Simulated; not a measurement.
Frontier orbitals of C5H7ClO2Sn (`CC1=CC(C)=[O+][Sn-]([Cl])[O]1`).

Cartesian coordinates in Å:
```
C 1.656 0.934 -1.750
C 0.688 0.026 -1.063
C 0.312 0.292 0.254
C -0.527 -0.502 1.037
C -0.778 -0.125 2.461
O -1.117 -1.562 0.651
Sn -1.410 -2.202 -1.369
Cl -2.926 -0.382 -1.789
O 0.281 -0.955 -1.766
H 1.147 1.405 -2.596
H 2.478 0.342 -2.159
H 2.048 1.704 -1.089
H 0.740 1.167 0.721
H -0.186 0.732 2.778
H -1.841 0.107 2.576
H -0.565 -0.981 3.104
```

Total charge 0; spin multiplicity 1. Correlated methods include outer-core shells of Sn, which these sets cover unevenly. Sn takes the def2 core potential. The geometry is a stationary point of PBE0-D4/def2-TZVP. Basis def2-TZVPP.

Orbital energies of one run (eV). Highest occupied ones, from the top: -6.01, -6.21, -6.54, -6.79, -6.80, -7.70, -8.92, -9.03, -9.51, -9.61, -10.10, -10.70, -10.73, -10.95. Empty: -2.61, -1.32, -0.90, -0.09, 0.62, 0.96.

(1) Which functional gave them?
A. r2SCAN0
B. revPBE
C. r2SCANh
D. BHLYP

Results:

(1) B. HOMO energies: revPBE -6.01, r2SCANh -6.73, BHLYP -8.08, r2SCAN0 -7.32 eV.

Wall-clock times of runs on this molecule (16 atoms): PBE0-D4/def2-TZVPP single point, 6 s; PBE0-D4/def2-TZVP relaxation, 1.8 min. They ran on one NVIDIA H100 GPU, with 5 threads of AMD EPYC 7R13. The hosts and some GPUs were shared, so the times are rough. The program was a development build.
